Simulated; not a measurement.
The nuclear charge of the thorium ion Th2+ is varied continuously with 88 electrons held in [Rn] 5f1 6d1. All-electron calculation, scalar-relativistic Kohn-Sham, LDA (Slater exchange, Perdew-Wang correlation), spin-polarised, spherical densities, point nucleus; open shells are filled with parallel spins first (spin-orbit coupling, left out, can overturn this in heavy ions). Program: a radial shooting solver on a logarithmic mesh with Libxc functionals. By the Hellmann-Feynman theorem dE/dZ = E(electron-nucleus)/Z, the electronic potential at the nucleus. The scalar-relativistic energy here is not variational (the density holds large components alone), so the two differ by a part that grows with Z.

| Z | E (hartree) | E(electron-nucleus)/Z (hartree) | HOMO | e(HOMO) (eV) | <r> HOMO (bohr) |
|---|---|---|---|---|---|
| 89 | -25690.4399 | -727.304 | 5f | -3.452 | 2.406 |
| 89.2 | -25837.9502 | -730.013 | 5f | -5.202 | 2.117 |
| 89.4 | -25986.0193 | -732.723 | 5f | -7.212 | 1.941 |
| 89.6 | -26134.6476 | -735.435 | 5f | -9.412 | 1.819 |
| 89.8 | -26283.8358 | -738.151 | 5f | -11.765 | 1.727 |
| 90 | -26433.5851 | -740.871 | 5f | -14.250 | 1.653 |
| 90.2 | -26583.8965 | -743.597 | 6d | -16.089 | 2.767 |
| 90.4 | -26734.7714 | -746.328 | 6d | -17.952 | 2.694 |
| 90.6 | -26886.2109 | -749.065 | 6d | -19.878 | 2.627 |
| 90.8 | -27038.2165 | -751.808 | 6d | -21.864 | 2.566 |
| 91 | -27190.7896 | -754.557 | 6d | -23.907 | 2.509 |

The central difference of E at Z = 90 is -750.152 hartree, to compare with the third column; the second derivative is -14.1 hartree.

Cost: 11 timed runs behind this took 0.36 to 0.39 s of wall time each (median 0.36 s), on one thread (processor not recorded).
